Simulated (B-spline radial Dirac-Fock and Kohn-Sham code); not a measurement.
Calculated with a radial B-spline solver, using ΔSCF Dirac-Fock with Breit, self-energy and vacuum polarisation, finite nucleus, configuration average. Free atoms and ions in their tabulated ground configurations, energies from the vacuum level.

**Question.** Order these levels by binding energy, lowest first.
A. Po⁶⁺ 4f7/2
B. Cs⁶⁺ 4p1/2
C. Mo³⁺ 3d5/2
D. W³⁺ 4p1/2
E. Ho⁵⁺ 4d3/2
F. Lr³⁺ 5s

**Answer.** E (253.9 eV), A (258.0 eV), B (266.3 eV), C (271.3 eV), D (537.3 eV), F (551.8 eV).

**Question.** Order these levels by binding energy, lowest first.
A. Cd⁷⁺ 2p3/2
B. Rn⁺ 3s
C. Cd⁶⁺ 2s
D. Sg⁶⁺ 4p1/2
E. Nb³⁺ 2p3/2
F. Tc⁶⁺ 2s

**Answer.** D (2299.0 eV), E (2412.5 eV), F (3153.8 eV), A (3676.9 eV), C (4137.9 eV), B (4499.7 eV).

**Question.** Order these levels by binding energy, lowest first.
A. Fm⁴⁺ 3p1/2
B. Ta⁵⁺ 2p1/2
C. W⁷⁺ 2p1/2
D. Tm⁷⁺ 2p1/2
E. Cr⁶⁺ 1s
F. Rf⁺ 3d3/2

**Answer.** F (5342.9 eV), E (6121.0 eV), A (6842.7 eV), D (9737.6 eV), B (11205.6 eV), C (11664.9 eV).

**Question.** Order these levels by binding energy, lowest first.
A. At⁺ 2p3/2
B. Pd⁺ 1s
C. Np⁷⁺ 2p3/2
D. Fm²⁺ 2s
E. Ag⁺ 1s
F. Ra⁵⁺ 2p1/2

**Answer.** A (14224.3 eV), C (17714.8 eV), F (18546.0 eV), B (24368.6 eV), E (25530.2 eV), D (27604.1 eV).

**Question.** Order these levels by binding energy, lowest first.
A. La³⁺ 3s
B. Re⁵⁺ 3p3/2
C. Zn⁷⁺ 2s
D. Ni⁶⁺ 2s
E. As 2p3/2
F. Sg 4d5/2

**Answer.** D (1161.2 eV), F (1254.6 eV), E (1332.4 eV), C (1382.7 eV), A (1406.9 eV), B (2447.2 eV).
